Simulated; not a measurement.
Results of a calculation; reference values are marked as such.
Species: Pa+. Configuration: [Rn] 5f2 7s2.

Level of theory: Dirac Kohn-Sham, LDA (Slater exchange, VWN5 correlation), spin-unpolarised, spherical densities, finite nucleus; open shells fill j = l - 1/2 first; Fermi nuclear charge, rms radius 5.6995 fm (a radial shooting solver on a logarithmic mesh with Libxc functionals).

Energy parts (hartree):
total: -27272.5316
kinetic: 33152.3513
electron-nucleus: -70149.5249
Hartree: 10179.5116
exchange-correlation: -454.8697

Orbitals (lengths in bohr, moments of r in powers of bohr):
| orbital | occ. | eigenvalue (hartree) | <1/r> |
|---|---|---|---|
| 1s1/2 | 2 | -4136.238 | 120.0 |
| 2s1/2 | 2 | -769.6177 | 30.28 |
| 2p1/2 | 2 | -742.8045 | 30.27 |
| 2p3/2 | 4 | -609.7278 | 22.50 |
| 3s1/2 | 2 | -193.6998 | 11.03 |
| 3p1/2 | 2 | -181.3144 | 10.95 |
| 3p3/2 | 4 | -150.7500 | 8.898 |
| 3d3/2 | 4 | -130.6972 | 8.805 |
| 3d5/2 | 6 | -124.4528 | 8.385 |
| 4s1/2 | 2 | -49.12662 | 4.729 |
| 4p1/2 | 2 | -43.53447 | 4.624 |
| 4p3/2 | 4 | -35.60213 | 3.914 |
| 4d3/2 | 4 | -26.57266 | 3.734 |
| 4d5/2 | 6 | -25.10852 | 3.586 |
| 4f5/2 | 6 | -13.24040 | 3.315 |
| 4f7/2 | 8 | -12.86293 | 3.260 |
| 5s1/2 | 2 | -11.02317 | 2.092 |
| 5p1/2 | 2 | -8.86284 | 1.981 |
| 5p3/2 | 4 | -7.00525 | 1.718 |
| 5d3/2 | 4 | -3.82985 | 1.492 |
| 5d5/2 | 6 | -3.55641 | 1.437 |
| 6s1/2 | 2 | -1.93954 | 0.8809 |
| 6p1/2 | 2 | -1.31842 | 0.7795 |
| 6p3/2 | 4 | -1.01250 | 0.6717 |
| 7s1/2 | 2 | -0.36482 | 0.3367 |
| 5f5/2 | 2 | -0.36287 | 0.8761 |
| 5f7/2 | 0 | -0.33648 | 0.8513 |
| 6d3/2 | 0 | -0.33637 | 0.4445 |
| 6d5/2 | 0 | -0.31469 | 0.4242 |
| 7p1/2 | 0 | -0.24194 | 0.2780 |
| 7p3/2 | 0 | -0.20436 | 0.2481 |
| 6f5/2 | 0 | -0.04483 | 0.1258 |
| 6f7/2 | 0 | -0.04443 | 0.1248 |

The highest occupied level is 5f5/2 at -9.874 eV. The electron density at the nucleus is 5.698e+06 e/bohr^3. The density falls to 0.001 e/bohr^3 at r = 5.02 bohr. For comparison, the ionisation energy in NIST's Atomic Spectra Database is 11.9 eV (semi-empirical). In exact Kohn-Sham theory the highest level is minus the ionisation energy, but local and semilocal functionals leave it too shallow, through self-interaction and a potential that decays too fast; potentials with the right tail come closer. Summed over all electrons, <r^2> = 84.91 bohr^2, which gives a Langevin (diamagnetic) susceptibility term of -67.2 x 10^-6 cm^3/mol.

Beside tabulated values, note that spin-unpolarised runs miss the spin-polarisation part of the exchange energy of open shells.

Run time: the run behind this took 0.28 s on one thread (processor not recorded).
